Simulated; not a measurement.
Fl VI, configuration [Rn] 5f14 6d(3/2: 4, 5/2: 4) 7s1 (not the ground configuration). All-electron calculation, Dirac Kohn-Sham, relativistic LDA (MacDonald-Vosko exchange, VWN5 correlation), spin-unpolarised, spherical densities, finite nucleus; Fermi nuclear charge, rms radius 6.1 fm (estimated from 0.836 A^(1/3) + 0.57 fm). Program: a radial shooting solver on a logarithmic mesh with Libxc functionals.

Unscreened Slater integrals over Kohn-Sham orbitals (cm^-1). Large and small components are both included.

integral,value
"F0(7s1/2,7s1/2)",103440
"F0(7s1/2,6d5/2)",114450
"G2(7s1/2,6d5/2)",40184
"F0(7s1/2,6d3/2)",116140
"G2(7s1/2,6d3/2)",35511
"F0(7s1/2,6p3/2)",121250
"G1(7s1/2,6p3/2)",20456
"F0(6d5/2,6d5/2)",134920
"F2(6d5/2,6d5/2)",73411
"F4(6d5/2,6d5/2)",50032
"F0(6d5/2,6d3/2)",138350
"F2(6d5/2,6d3/2)",74990
"G2(6d5/2,6d3/2)",74550
"G4(6d5/2,6d3/2)",50844
"F0(6d5/2,6p3/2)",149140
"F2(6d5/2,6p3/2)",77232
"G1(6d5/2,6p3/2)",91004
"G3(6d5/2,6p3/2)",57786
"F0(6d3/2,6d3/2)",142150
"F2(6d3/2,6d3/2)",77222
"F0(6d3/2,6p3/2)",154290
"F2(6d3/2,6p3/2)",81679
"G1(6d3/2,6p3/2)",100240
"G3(6d3/2,6p3/2)",63511
"F0(6p3/2,6p3/2)",171350
"F2(6p3/2,6p3/2)",94217

The calculation behind this took 0.21 s (wall time) on one thread (processor not recorded).
